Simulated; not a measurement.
Q: All-electron atom: Lv0.75+ in [Rn] 5f14 6d10 7p(up 2, down 2) 7s(up 0.75, down 0.5) (fractional occupations, a model configuration). All-electron calculation, scalar-relativistic Kohn-Sham, PBE, spin-polarised, spherical densities, finite nucleus; Fermi nuclear charge, rms radius 6.12 fm (estimated from 0.836 A^(1/3) + 0.57 fm). Program: a radial shooting solver on a logarithmic mesh with Libxc functionals. Some entries of the table are withheld. Estimate them.

orbital  occ.  eigenvalue (hartree)  <r^2> (bohr^2)
1s up       1             -7791.032       0.0001233
1s down     1             -7791.031       0.0001233
2s up       1             -1615.912        0.001784
2s down     1             -1615.912        0.001784
2p up       3             -1180.511        0.001944
2p down     3             -1180.511        0.001944
3s up       1             -437.4129         0.01171
3s down     1             -437.4128         0.01171
3p up       3             -321.8732         0.01456
3p down     3             -321.8730         0.01456
3d up       5             -257.0005         0.01255
3d down     5             -257.0004         0.01255
4s up       1             -127.7244         0.05225
4s down     1             -127.7242         0.05225
4p up       3             -90.40928         0.06798
4p down     3             -90.40904         0.06798
4d up       5             -65.77341         0.07352
4d down     5             -65.77315         0.07352
4f up       7             -43.60784         0.06583
4f down     7             -43.60760         0.06582
5s up       1             -34.78263          0.1988
5s down     1             -34.78231          0.1988
5p up       3             -22.24868          0.2723
5p down     3             -22.24832          0.2723
5d up       5             -13.14474          0.3458
5d down     5             -13.14425          0.3458
6s up       1              -7.29950          0.7871
6s down     1              -7.29880          0.7870
5f up       7              -4.90724          0.4728
5f down     7              -4.90666          0.4728
6p up       3              -3.74887             (1)
6p down     3              -3.74752             (2)
6d up       5              -1.24295           2.211
6d down     5              -1.23908           2.208
7s up    0.75              -1.04290             (3)
7s down   0.5              -1.03651             (4)
7p up       2              -0.40302             (5)
7p down     2              -0.39920             (6)

A: 
(1) 6p up <r^2> (bohr^2): 1.229
(2) 6p down <r^2> (bohr^2): 1.228
(3) 7s up <r^2> (bohr^2): 4.145
(4) 7s down <r^2> (bohr^2): 4.152
(5) 7p up <r^2> (bohr^2): 8.956
(6) 7p down <r^2> (bohr^2): 9.026

Cost: the calculation behind this took 0.5 s of wall time on one thread (processor not recorded).
